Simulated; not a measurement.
The numbers below are computed, except where a source is named.
The protactinium ion Pa5+, 86 electrons, occupied as [Rn]. Code: a radial shooting solver on a logarithmic mesh with Libxc functionals. Model: scalar-relativistic Kohn-Sham, BLYP, spin-polarised, spherical densities, finite nucleus; Fermi nuclear charge, rms radius 5.6995 fm.

Radial electron density D(r) = 4 pi r^2 rho(r):

```
   r/bohr * D(r) (the largest magnitude, 174, reaches the edge; | marks zero)
0.0006381 |   *
0.0008579 |    *
 0.001144 |       *
 0.001538 |          *
 0.002052 |               *
 0.002737 |                     *
 0.003679 |                           *
 0.004907 |                                  *
 0.006598 |                                       *
   0.0088 |                                        *
  0.01183 |                                       *
  0.01578 |                                    *
  0.02122 |                                     *
   0.0283 |                                             *
  0.03774 |                                                      *
  0.05074 |                                                     *
  0.06768 |                                             *
  0.09099 |                                              *
   0.1214 |                                                     *
   0.1632 |                                         *
   0.2176 |                                *
   0.2926 |                                      *
   0.3902 |                            *
   0.5205 |              *
   0.6997 |           *
   0.9333 |      *
    1.255 |   *
    1.674 | *
     2.25 |*
    3.001 *
    4.035 *
    5.381 *
```

D(r) has 4 maxima, at r = 0.00880, 0.0429, 0.120, 0.297 bohr, and minima at 0.0175, 0.0757, 0.212 bohr, inside which lie 1.84, 10.82, 30.10 electrons.

The calculation behind this took 0.31 s of wall time on one thread (processor not recorded).
